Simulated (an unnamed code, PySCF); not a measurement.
This PySCF input computes a B3LYP/def2-TZVPD energy of bent triplet BeCl2, an excited state (the ground state is a linear singlet):

```python
from pyscf import gto, scf, dft

mol = gto.M(
    atom='''
    Be    0.80158953    0.46523350    0.95117903
    Cl    0.85700303    0.15872987   -1.01800888
    Cl   -1.04561233   -0.26819657    0.79420205
    ''',
    basis='def2-tzvpd',
    charge=0,
    spin=2,
    verbose=4,
)

mf = dft.UKS(mol, xc='b3lyp').density_fit(auxbasis='def2-universal-jkfit')
mf.grids.level = 3
mf.conv_tol = 1e-9
mf.max_cycle = 100
mf.max_memory = 1500
mf.kernel()
if not mf.converged:
    mf = mf.newton()
    mf.kernel(mf.make_rdm1())
for _ in range(2):
    mo, _, stable, _ = mf.stability(return_status=True)
    if stable:
        break
    mf.kernel(mf.make_rdm1(mo, mf.mo_occ))
mf.analyze()
```

**Question.** Write the same calculation for the unnamed code and say what it gives.

**Answer.** 
Unnamed-code input:
```yaml
crystal:
  periodic: [false, false, false]
  atoms:
    - {symbol: Be, position_ang: [0.80158953, 0.46523350, 0.95117903]}
    - {symbol: Cl, position_ang: [0.85700303, 0.15872987, -1.01800888]}
    - {symbol: Cl, position_ang: [-1.04561233, -0.26819657, 0.79420205]}
basis:
  gaussian:
    orbitals: def2-TZVPD
hamiltonian:
  xc: {name: B3LYP}
magnetization: {spin_polarized: true, initial_magnetization: 2}
output: {forces: true}
```
It gives -935.18293 Eh, and PySCF -935.18296 Eh, a difference of 0.02 mEh before rounding, from the treatment of integrals and grids.
